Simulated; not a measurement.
Pa2+, 89 electrons, occupied as [Rn] 5f1 6d1 7s0.5 7p0.5 (fractional occupations, a model configuration).

Calculated with a radial shooting solver on a logarithmic mesh with Libxc functionals: scalar-relativistic Kohn-Sham, PBEsol, spin-polarised, spherical densities, finite nucleus; open shells are filled with parallel spins first (spin-orbit coupling, left out, can overturn this in heavy ions); Fermi nuclear charge, rms radius 5.6995 fm.

Energy parts (eV):
total: -739689.61
kinetic: 864869.36
electron-nucleus: -1866459.77
Hartree: 274287.00
exchange-correlation: -12386.20

Orbitals (lengths in bohr, moments of r in powers of bohr; r(90%) holds 90 % of the orbital's charge):
orbital  occ.  eigenvalue (eV)  r(90%)
1s up       1        -112871.7  0.0257
1s down     1        -112871.7  0.0257
2s up       1        -21035.17  0.0910
2s down     1        -21035.15  0.0910
2p up       3        -17558.83  0.0885
2p down     3        -17558.81  0.0885
3s up       1        -5305.804   0.221
3s down     1        -5305.706   0.221
3p up       3        -4337.449   0.231
3p down     3        -4337.347   0.231
3d up       5        -3479.556   0.217
3d down     5        -3479.468   0.217
4s up       1        -1356.318   0.466
4s down     1        -1356.235   0.466
4p up       3        -1039.616   0.506
4p down     3        -1039.540   0.506
4d up       5        -715.0280   0.539
4d down     5        -714.9447   0.539
4f up       7        -369.1569   0.562
4f down     7        -369.0426   0.562
5s up       1        -314.3616   0.962
5s down     1        -313.9934   0.962
5p up       3        -216.9754    1.09
5p down     3        -216.5043    1.09
5d up       5        -112.9867    1.32
5d down     5        -112.3856    1.31
5f up       1         -20.8410    2.30
5f down     0         -19.9464    2.27
6s up       1         -64.1147    2.11
6s down     1         -63.2086    2.10
6p up       3         -40.0049    2.59
6p down     3         -38.9613    2.57
6d up       1         -17.3065    3.87
6d down     0         -15.9508    3.84
7s up     0.5         -17.0816    4.80
7s down     0         -15.5810    4.79
7p up     0.5         -11.7680    5.99

The highest occupied level is 7p up at -11.768 eV. The configuration is held as typed, so some empty levels lie below it. The density falls to 0.001 e/bohr^3 at r = 4.67 bohr. Spin moment in Bohr magnetons: 3. The spin density at the nucleus is 101.8 e/bohr^3 (1s 0.2, 2s -0.5, 3s -1.7, 4s 1.8, 5s -8.5, 6s -6.0, 7s 116.4).

The run behind this needed 0.45 s on one thread (processor not recorded).
